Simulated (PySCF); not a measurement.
**Polarisability and C₆ of Po (polonium, neutral)**

[Xe] 4f14 5d10 6s2 6p4, high-spin 3P determinant. Computed with PySCF 2.14 in aug-cc-pwCVTZ-DK3 (11s10p8d5f1g, 125 functions), with the spin-free X2C one-electron Hamiltonian (Gaussian nucleus). Coupled (time-dependent) response in atomic units; α is the mean over directions.

| method | mean α (bohr³) | α xx, yy, zz | C₆ (like pair) | S(−4) |
| --- | --- | --- | --- | --- |
| PBE0 | 46.33 | 42.77, 53.43, 42.77 | 571.4 | 519.1 |

S(−4) is the Cauchy moment in α(ω) = α(0) + S(−4) ω² + …

Reference α: 44 ± 4 bohr³ (recommended; Schwerdtfeger and Nagle, table of static dipole polarizabilities (2023 update)). Published C₆: 424.0 (Gould and Bucko (2016)).

Spin-orbit coupling is absent.

α(iu) at PBE0:

```json
{"u (hartree)": "0", "α(iu) (bohr³)": "46.33"}
{"u (hartree)": "0.0500", "α(iu) (bohr³)": "45.08"}
{"u (hartree)": "0.100", "α(iu) (bohr³)": "41.83"}
{"u (hartree)": "0.200", "α(iu) (bohr³)": "33.25"}
{"u (hartree)": "0.300", "α(iu) (bohr³)": "25.62"}
{"u (hartree)": "0.500", "α(iu) (bohr³)": "15.90"}
{"u (hartree)": "0.750", "α(iu) (bohr³)": "9.951"}
{"u (hartree)": "1.00", "α(iu) (bohr³)": "6.953"}
{"u (hartree)": "1.50", "α(iu) (bohr³)": "4.140"}
{"u (hartree)": "2.00", "α(iu) (bohr³)": "2.843"}
{"u (hartree)": "3.00", "α(iu) (bohr³)": "1.628"}
{"u (hartree)": "5.00", "α(iu) (bohr³)": "0.7482"}
```

The components differ because the open shell of this determinant is not spherical; for a pure term their mean is the scalar polarisability.

Spin-orbit coupling is strong in this species (close to jj coupling), so the high-spin LS determinant is a model state, not a physical level.
